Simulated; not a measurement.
C$_{2}$H$_{6}$F$_{3}$SiZn, doublet: a nudged elastic band.

Input (in.yaml):

```yaml
crystal:
  periodic: [false, false, false]
  atoms:
    - {symbol: H, position_ang: [0.802229, 1.132041, -0.031775]}
    - {symbol: C, position_ang: [0.243941, 0.205687, 0.128052]}
    - {symbol: Zn, position_ang: [-0.962008, -0.120532, -1.369219]}
    - {symbol: C, position_ang: [-2.160569, -0.443276, -2.860919]}
    - {symbol: Si, position_ang: [2.134755, 0.516764, 2.717184]}
    - {symbol: F, position_ang: [2.535267, -0.981673, 2.388214]}
    - {symbol: F, position_ang: [0.763793, 0.478664, 3.512870]}
    - {symbol: F, position_ang: [3.229614, 1.069235, 3.724660]}
    - {symbol: H, position_ang: [0.950522, -0.623372, 0.222239]}
    - {symbol: H, position_ang: [-0.330125, 0.292303, 1.054538]}
    - {symbol: H, position_ang: [-3.204963, -0.386522, -2.543586]}
    - {symbol: H, position_ang: [-2.009185, 0.295309, -3.652367]}
    - {symbol: H, position_ang: [-1.993070, -1.434627, -3.289890]}
basis:
  gaussian: {orbitals: def2-SVP}
magnetization: {spin_polarized: true, initial_magnetization: 1}
hamiltonian: {xc: pbe0, dispersion: d4}
neb:
  images: 5
  climbing: true
  max_iterations: 40
  initial_path: idpp
  final_atoms:
    - {symbol: H, position_ang: [1.903938, -0.851318, 2.069875]}
    - {symbol: C, position_ang: [-0.462047, -1.772517, 0.521163]}
    - {symbol: Zn, position_ang: [-0.951569, -0.500914, -0.829515]}
    - {symbol: C, position_ang: [-1.469256, 0.764835, -2.196992]}
    - {symbol: Si, position_ang: [1.650557, 0.513681, 1.622276]}
    - {symbol: F, position_ang: [2.731348, 1.483818, 2.233774]}
    - {symbol: F, position_ang: [0.238268, 1.043414, 2.076419]}
    - {symbol: F, position_ang: [1.745626, 0.653699, 0.052165]}
    - {symbol: H, position_ang: [0.268552, -2.567004, 0.372943]}
    - {symbol: H, position_ang: [-0.940665, -1.835900, 1.497630]}
    - {symbol: H, position_ang: [-2.478627, 1.145920, -2.022882]}
    - {symbol: H, position_ang: [-0.784344, 1.616359, -2.208083]}
    - {symbol: H, position_ang: [-1.451581, 0.305930, -3.188773]}
```

Launched with

```bash
dft run in.yaml --threads 4 --pin off --events-out ev --progress --plain --max-ram 66560MiB --backend cpu
```

The run's output:

```
Functional definition: PBE0
  name "PBE0"
  cite "Adamo & Barone, J. Chem. Phys. 110, 6158 (1999) doi:10.1063/1.478522"
  cite "Perdew, Burke & Ernzerhof, Phys. Rev. Lett. 77, 3865 (1996) doi:10.1103/PhysRevLett.77.3865"
  parent pbe
  parameter a = 0.25
  parameter kappa = 0.804
  parameter beta = 0.06672455060314922
  exchange = (1 - a)*pbe_x(kappa = kappa, mu = beta*pi^2/3) + a*exact_x
  correlation = pbe_c(beta = beta)
1549 factors; integrals over basis functions are off by at most 3.1e-4 eV
mean field evaluation 1: about -66571.5300 eV, gradient 5.8e1 eV
mean field evaluation 2: about -66560.7808 eV, gradient 7.5e1 eV
mean field evaluation 4: about -66584.9097 eV, gradient 1.8e0 eV
mean field evaluation 8: about -66584.9976 eV, gradient 6.5e-2 eV
mean field evaluation 16: about -66584.9976 eV, gradient 1.4e-4 eV
mean field -66584.99762028 eV, -2446.9535296128 hartree, gradient 4.1e-5 eV, S^2 0.751279; 0 other end points of the search recorded, 0 dependent functions left out
the calculation of the forces begins
reference -66584.99765995 eV, -2446.9535310709 hartree; 45, 44 occupied and 104, 105 virtual orbitals, 1549 factors
1547 factors; integrals over basis functions are off by at most 7.6e-4 eV
mean field evaluation 32: about -66584.8054 eV, gradient 5.1e-3 eV
mean field -66584.80536173 eV, -2446.9464642416 hartree, gradient 5.7e-5 eV, S^2 0.754180; 0 other end points of the search recorded, 0 dependent functions left out
the calculation of the forces begins
reference -66584.80539882 eV, -2446.9464656044 hartree; 45, 44 occupied and 104, 105 virtual orbitals, 1547 factors
WARN: NEB end point (image 0): max|allowed force component| = 1.019e0 eV/Å (the criterion of neb.relax_end_points is 1.000e-2). That is over neb.f_tol: it is no minimum, so the barrier can be far off. Relax it first
WARN: NEB end point (image 6): max|allowed force component| = 1.101e0 eV/Å (the criterion of neb.relax_end_points is 1.000e-2). That is over neb.f_tol: it is no minimum, so the barrier can be far off. Relax it first
1549 factors; integrals over basis functions are off by at most 8.9e-4 eV
mean field -66584.00301832 eV, -2446.9169786651 hartree, gradient 5.2e-5 eV, S^2 0.752164; 0 other end points of the search recorded, 0 dependent functions left out
the calculation of the forces begins
reference -66584.00305788 eV, -2446.9169801190 hartree; 45, 44 occupied and 104, 105 virtual orbitals, 1549 factors
1549 factors; integrals over basis functions are off by at most 8.2e-4 eV
mean field evaluation 64: about -66582.4455 eV, gradient 3.8e-1 eV
mean field -66582.52472103 eV, -2446.8626522416 hartree, gradient 6.3e-5 eV, S^2 0.773625; 0 other end points of the search recorded, 0 dependent functions left out
the calculation of the forces begins
reference -66582.52476062 eV, -2446.8626536966 hartree; 45, 44 occupied and 104, 105 virtual orbitals, 1549 factors
1549 factors; integrals over basis functions are off by at most 8.2e-4 eV
mean field evaluation 96: about -66581.9558 eV, gradient 9.5e-3 eV
mean field -66581.95575713 eV, -2446.8417432041 hartree, gradient 5.9e-5 eV, S^2 0.806881; 0 other end points of the search recorded, 0 dependent functions left out
the calculation of the forces begins
reference -66581.95579579 eV, -2446.8417446247 hartree; 45, 44 occupied and 104, 105 virtual orbitals, 1549 factors
1549 factors; integrals over basis functions are off by at most 1.0e-3 eV
mean field evaluation 128: about -66582.7961 eV, gradient 2.8e-5 eV
mean field -66582.79606121 eV, -2446.8726238093 hartree, gradient 2.8e-5 eV, S^2 0.754541; 0 other end points of the search recorded, 0 dependent functions left out
the calculation of the forces begins
reference -66582.79609892 eV, -2446.8726251952 hartree; 45, 44 occupied and 104, 105 virtual orbitals, 1549 factors
1550 factors; integrals over basis functions are off by at most 7.4e-4 eV
mean field -66584.06391646 eV, -2446.9192166305 hartree, gradient 3.5e-5 eV, S^2 0.754115; 0 other end points of the search recorded, 0 dependent functions left out
the calculation of the forces begins
reference -66584.06395387 eV, -2446.9192180052 hartree; 45, 44 occupied and 104, 105 virtual orbitals, 1550 factors
NEB iter   1: max|band force component| = 4.884e0 eV/Å  barrier→ = 3.0133 eV  barrier← = 2.8583 eV  Δτ_max = 0.2000 Å  (239 SCF iters)
NEB iter   2: max|band force component| = 3.490e0 eV/Å  barrier→ = 1.8615 eV  barrier← = 1.7065 eV  Δτ_max = 0.2000 Å  (174 SCF iters)
NEB iter   3: max|band force component| = 2.969e0 eV/Å  barrier→ = 0.9902 eV  barrier← = 0.8352 eV  Δτ_max = 0.1009 Å  (167 SCF iters)
NEB iter   4: max|band force component| = 1.553e0 eV/Å  barrier→ = 0.6980 eV  barrier← = 0.5430 eV  Δτ_max = 0.1003 Å  (166 SCF iters)
NEB iter   5: max|band force component| = 2.250e0 eV/Å  barrier→ = 0.5355 eV  barrier← = 0.3806 eV  Δτ_max = 0.0503 Å  (167 SCF iters)
NEB iter   6: max|band force component| = 1.657e0 eV/Å  barrier→ = 0.4363 eV  barrier← = 0.2813 eV  Δτ_max = 0.0507 Å  (163 SCF iters)
NEB iter   7: max|band force component| = 4.201e-1 eV/Å  barrier→ = 0.3549 eV  barrier← = 0.2000 eV  CI = image 3  Δτ_max = 0.1000 Å  (161 SCF iters)
NEB iter   8: max|band force component| = 4.122e-1 eV/Å  barrier→ = 0.3453 eV  barrier← = 0.1903 eV  CI = image 3  Δτ_max = 0.2000 Å  (158 SCF iters)
NEB iter   9: max|band force component| = 1.617e0 eV/Å  barrier→ = 0.4146 eV  barrier← = 0.2596 eV  CI = image 4  Δτ_max = 0.1002 Å  (163 SCF iters)
NEB iter  10: max|band force component| = 5.986e-1 eV/Å  barrier→ = 0.4092 eV  barrier← = 0.2542 eV  CI = image 4  Δτ_max = 0.2000 Å  (158 SCF iters)
NEB iter  11: max|band force component| = 9.546e-1 eV/Å  barrier→ = 0.3351 eV  barrier← = 0.1802 eV  CI = image 5  Δτ_max = 0.0999 Å  (165 SCF iters)
NEB iter  12: max|band force component| = 3.623e-1 eV/Å  barrier→ = 0.2488 eV  barrier← = 0.0938 eV  CI = image 3  Δτ_max = 0.1984 Å  (168 SCF iters)
NEB iter  13: max|band force component| = 1.409e0 eV/Å  barrier→ = 0.6446 eV  barrier← = 0.4897 eV  CI = image 4  Δτ_max = 0.1011 Å  (162 SCF iters)
NEB iter  14: max|band force component| = 1.687e0 eV/Å  barrier→ = 0.3364 eV  barrier← = 0.1814 eV  CI = image 5  Δτ_max = 0.0505 Å  (165 SCF iters)
NEB iter  15: max|band force component| = 1.471e0 eV/Å  barrier→ = 0.2985 eV  barrier← = 0.1436 eV  CI = image 5  Δτ_max = 0.1000 Å  (157 SCF iters)
NEB iter  16: max|band force component| = 7.819e-1 eV/Å  barrier→ = 0.2589 eV  barrier← = 0.1039 eV  CI = image 4  Δτ_max = 0.2000 Å  (161 SCF iters)
NEB iter  17: max|band force component| = 8.179e-1 eV/Å  barrier→ = 0.3211 eV  barrier← = 0.1661 eV  CI = image 5  Δτ_max = 0.1005 Å  (168 SCF iters)
NEB iter  18: max|band force component| = 1.939e0 eV/Å  barrier→ = 0.3366 eV  barrier← = 0.1816 eV  CI = image 3  Δτ_max = 0.0500 Å  (160 SCF iters)
NEB iter  19: max|band force component| = 1.862e0 eV/Å  barrier→ = 0.3292 eV  barrier← = 0.1743 eV  CI = image 3  Δτ_max = 0.1000 Å  (158 SCF iters)
NEB iter  20: max|band force component| = 1.482e0 eV/Å  barrier→ = 0.2976 eV  barrier← = 0.1426 eV  CI = image 3  Δτ_max = 0.2000 Å  (158 SCF iters)
NEB iter  21: max|band force component| = 6.300e0 eV/Å  barrier→ = 1.8646 eV  barrier← = 1.7096 eV  CI = image 5  Δτ_max = 0.0999 Å  (166 SCF iters)
NEB iter  22: max|band force component| = 5.777e0 eV/Å  barrier→ = 1.5967 eV  barrier← = 1.4417 eV  CI = image 5  Δτ_max = 0.2000 Å  (162 SCF iters)
NEB iter  23: max|band force component| = 3.742e0 eV/Å  barrier→ = 0.7613 eV  barrier← = 0.6063 eV  CI = image 5  Δτ_max = 0.1995 Å  (156 SCF iters)
NEB iter  24: max|band force component| = 2.098e0 eV/Å  barrier→ = 0.3343 eV  barrier← = 0.1794 eV  CI = image 5  Δτ_max = 0.1907 Å  (164 SCF iters)
NEB iter  25: max|band force component| = 7.316e-1 eV/Å  barrier→ = 0.2455 eV  barrier← = 0.0905 eV  CI = image 3  Δτ_max = 0.1985 Å  (159 SCF iters)
NEB iter  26: max|band force component| = 3.553e0 eV/Å  barrier→ = 0.6287 eV  barrier← = 0.4738 eV  CI = image 4  Δτ_max = 0.0999 Å  (155 SCF iters)
NEB iter  27: max|band force component| = 2.999e0 eV/Å  barrier→ = 0.5025 eV  barrier← = 0.3475 eV  CI = image 4  Δτ_max = 0.1991 Å  (161 SCF iters)
NEB iter  28: max|band force component| = 1.839e0 eV/Å  barrier→ = 0.3095 eV  barrier← = 0.1546 eV  CI = image 4  Δτ_max = 0.2000 Å  (164 SCF iters)
NEB iter  29: max|band force component| = 1.573e0 eV/Å  barrier→ = 0.3156 eV  barrier← = 0.1606 eV  CI = image 3  Δτ_max = 0.1978 Å  (165 SCF iters)
NEB iter  30: max|band force component| = 7.461e-1 eV/Å  barrier→ = 0.2440 eV  barrier← = 0.0890 eV  CI = image 3  Δτ_max = 0.1941 Å  (158 SCF iters)
NEB iter  31: max|band force component| = 1.306e0 eV/Å  barrier→ = 0.3069 eV  barrier← = 0.1520 eV  CI = image 4  Δτ_max = 0.0999 Å  (159 SCF iters)
NEB iter  32: max|band force component| = 8.513e-1 eV/Å  barrier→ = 0.2432 eV  barrier← = 0.0883 eV  CI = image 3  Δτ_max = 0.1748 Å  (166 SCF iters)
NEB iter  33: max|band force component| = 4.102e-1 eV/Å  barrier→ = 0.2421 eV  barrier← = 0.0871 eV  CI = image 3  Δτ_max = 0.1210 Å  (156 SCF iters)
NEB iter  34: max|band force component| = 2.437e-1 eV/Å  barrier→ = 0.2415 eV  barrier← = 0.0865 eV  CI = image 3  Δτ_max = 0.0581 Å  (161 SCF iters)
NEB iter  35: max|band force component| = 9.972e-2 eV/Å  barrier→ = 0.2433 eV  barrier← = 0.0883 eV  CI = image 3  Δτ_max = 0.2000 Å  (161 SCF iters)
NEB iter  36: max|band force component| = 4.258e0 eV/Å  barrier→ = 0.9822 eV  barrier← = 0.8273 eV  CI = image 4  Δτ_max = 0.0997 Å  (160 SCF iters)
NEB iter  37: max|band force component| = 4.080e0 eV/Å  barrier→ = 0.8899 eV  barrier← = 0.7349 eV  CI = image 4  Δτ_max = 0.2000 Å  (156 SCF iters)
NEB iter  38: max|band force component| = 2.240e0 eV/Å  barrier→ = 0.3642 eV  barrier← = 0.2092 eV  CI = image 4  Δτ_max = 0.1988 Å  (165 SCF iters)
NEB iter  39: max|band force component| = 1.510e0 eV/Å  barrier→ = 0.2473 eV  barrier← = 0.0924 eV  CI = image 3  Δτ_max = 0.2000 Å  (164 SCF iters)
NEB iter  40: max|band force component| = 3.433e0 eV/Å  barrier→ = 0.4893 eV  barrier← = 0.3343 eV  CI = image 5  Δτ_max = 0.0998 Å  (164 SCF iters)
Error: NEB band did not converge after 40 iterations: max|band force component| = 3.43e0 eV/Å (threshold 5.0e-2); raise `neb.max_iterations` in a new run, which can start from the last band evaluated (`neb.initial_path`, with `crystal.atoms` and `neb.final_atoms` set to its first and last images), add images, or start from endpoints closer to local minima. Where this run's directory can be resumed (`checkpoint.write`), a resume goes on for up to `neb.max_iterations` more; to start a new run from the last band, take its images' positions from the `neb_iteration` event of iteration 40 (`data.images[].positions_ang`), in the event stream of the run that computed that iteration (not this run's, if it was resumed behind it). With `checkpoint.write`, `steps/00-neb/state/checkpoint.json` in the run directory holds the last saved band, under `neb.evaluated.images[].positions_ang` (a band under a hybrid functional on support functions is neither saved nor resumed: `neb.initial_path` says where its path is): check the last entry of `neb.iterations` there, which is earlier than 40 if that iteration was not saved or its write failed. If the band's step has no `state` directory and holds `state.next`, a write was cut short, and the file is under `state.next` instead (behind a loss of power it can be under `state.prev`)
a run's events are kept only if it was started with --events-out <file>, and are in that file

[the SCF lines of later steps are left out]
```

Time: 14 min of wall clock on 4 CPU threads of an AMD EPYC 7R13; the host was shared. Peak host memory: 0.82 GiB.


The run did not converge within its limit.